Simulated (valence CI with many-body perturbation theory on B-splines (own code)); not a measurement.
Sensitivity of CI+MBPT for Mc76+

Computed by relativistic CI+MBPT: three valence electrons over a frozen Dirac-Fock core [Kr], radial functions for each j: 6 s, 6 p, 5 d, 5 f, 1 g, with the one-electron correlation potential Σ1, the two-electron term Σ2, the three-electron term Σ3, Breit, model QED; selected CI, second order for the rest, scaled by the run's own slope (own B-spline code, finite nucleus).

The last digits are not significant, and no measured levels were compared; by estimate large intervals hold to a few tenths of a per cent, small ones and those within an open d or f shell to about a per cent. The list stops below the first excitations out of the core. Only levels of the ground parity were solved; by the run's estimate the other parity begins above the list, which can be wrong where configurations are misplaced. The start configuration was taken from a lighter ion of the sequence.

The reference run has the lowest level (4d3/2^3) J=3/2 and an ionisation energy of 6136.83 eV. Its largest variational space holds 2170 state functions.

Levels are named by their leading jj configuration (3d3/2^4 stands for four electrons in 3d with j = 3/2), which in mixed levels can hold well under half, so a name can repeat and another be missing. Letters in brackets count levels of one name in rising energy.

Changed runs:
A. lowest core n in screening and Σ2 2 → 4; Breit term on → off; QED terms on → off
B. scale of Σ2 1 → 0.5
C. highest l with Σ1, explicit Σ2 and valence Breit (higher l get mean screening factors) 3 → 2
D. start configuration 4d3 → 4d4 (bad on purpose)

Excitation energies of the reference run in cm⁻¹, and shifts in cm⁻¹:

| Level | Reference | A | B | C |
| --- | --- | --- | --- | --- |
| (4d3/2^2 4d5/2) J=5/2 [a] | 1421630 | +18145 | -1027 | -165 |
| (4d3/2^2 4d5/2) J=3/2 | 1452250 | +17259 | -760 | -105 |
| (4d3/2^2 4d5/2) J=9/2 | 1480260 | +24481 | +514 | -21 |
| (4d3/2^2 4d5/2) J=1/2 | 1485900 | +18212 | -570 | -26 |
| (4d3/2^2 4d5/2) J=7/2 | 1485900 | +22446 | +107 | +1.5 |
| (4d3/2^2 4d5/2) J=5/2 [b] | 1631620 | +18648 | +647 | +586 |
| Ionisation energy (eV) | 6136.83 | +6.91 | -1.15 | -0.07 |

Run D: It gave no result: the electrons of core and valence do not add up to the charge. The program said: "core and valence hold 40 electrons, the ion has 39".

Timing: 4 of the runs behind this took 18 to 39 s of wall time each, on one thread of Arm Neoverse V1. The hosts were shared, so the times are rough.
